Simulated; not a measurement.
Reactions of GaH₆NSi (`[NH2][GaH][SiH3]`).

Gas-phase electronic energies from the program, PBE0-D4/def2-TZVP geometries. CBS: MP2 limit from def2 TZ/QZ plus the TZ coupled-cluster correction, frozen cores. This one scheme is used for every species. Functionals use def2-TZVPP. For Ga, Ge outer-core shells are correlated without core-valence functions, which leaves a few kJ/mol of doubt a bond. Scalar relativity is left out up to krypton. Each species was taken in one conformer, which may not be the lowest.

```
                                                                             reaction  CCSD/CBS(def2) (eV)  PBE-D4 (eV)  ωB97M-V (eV)  r2SCAN-D4 (eV)
            `[NH2][GaH][SiH3]` + `[OH][Ge][OH]` → `[OH][Ge][O][SiH3]` + `[NH2][GaH2]`                -0.91        -0.66         -0.91           -0.85
                           `[NH2][GaH][SiH3]` + `CSCS` → `CSCS[SiH3]` + `[NH2][GaH2]`                -0.37        -0.32         -0.43           -0.39
                          `[NH2][GaH][SiH3]` + `CC(O)F` → `CC(F)[O][GaH][NH2]` + SiH₄                -0.48        -0.29         -0.48           -0.44
                                    `[NH2][GaH][SiH3]` + H–F → `[F][GaH][SiH3]` + NH₃                -0.42        -0.49         -0.52           -0.53
                             `[NH2][GaH][SiH3]` + `OCO` → `OCO[SiH3]` + `[NH2][GaH2]`                -0.57        -0.35         -0.59           -0.53
                               `[NH2][GaH][SiH3]` + `C=O` → `[NH2][GaH][CH]=O` + SiH₄                 0.43         0.44          0.38            0.41
`[NH2][GaH][SiH3]` + `C[SiH2][SiH](O)O` → `O[SiH](O)[SiH2][SiH3]` + `[CH3][GaH][NH2]`                 0.11         0.11          0.14            0.11
                                  `[NH2][GaH][SiH3]` + CH₄ → `[CH3][GaH][NH2]` + SiH₄                 0.32         0.47          0.33            0.41
                        `[NH2][GaH][SiH3]` + `O[SiH3]` → `[NH2][GaH][O][SiH3]` + SiH₄                -0.65        -0.43         -0.63           -0.59
                  `[NH2][GaH][SiH3]` + `CSC(C)F` → `[CH3][GaH][NH2]` + `CC(F)S[SiH3]`                -0.73        -0.58         -0.71           -0.68
```

Question: Give the CCSD(T)/CBS values in the same order. (Estimate.)

Answer: the program gave: -0.88, -0.39, -0.47, -0.39, -0.54, 0.42, 0.10, 0.33, -0.63, -0.73 eV.

Largest T1 diagnostic: 0.016, for `[NH2][GaH][CH]=O`.

Wall times of runs on species here (2 to 13 atoms): PBE-D4/def2-TZVPP single point (24 runs), 0.2 to 11 s each on 2 to 4 threads, plus one NVIDIA H100 GPU for 2 of the runs; r2SCAN-D4/def2-TZVPP single point (24 runs), 0.5 to 15 s each on 2 to 4 threads, plus one NVIDIA H100 GPU for 2 of the runs; PBE0-D4/def2-TZVP relaxation (24 runs), 0.76 to 98 s each on 2 to 4 threads, plus one NVIDIA H100 GPU for 2 of the runs; PBE0-D4/def2-TZVP vibrational analysis (19 runs), 1.2 s to 3.9 min each on 2 to 4 threads, plus one NVIDIA H100 GPU for one of the runs. They ran on various AMD EPYC, Arm Neoverse and Intel Xeon processors (where recorded). Some hosts and some GPUs were shared, so the times are rough. The program was a development build.
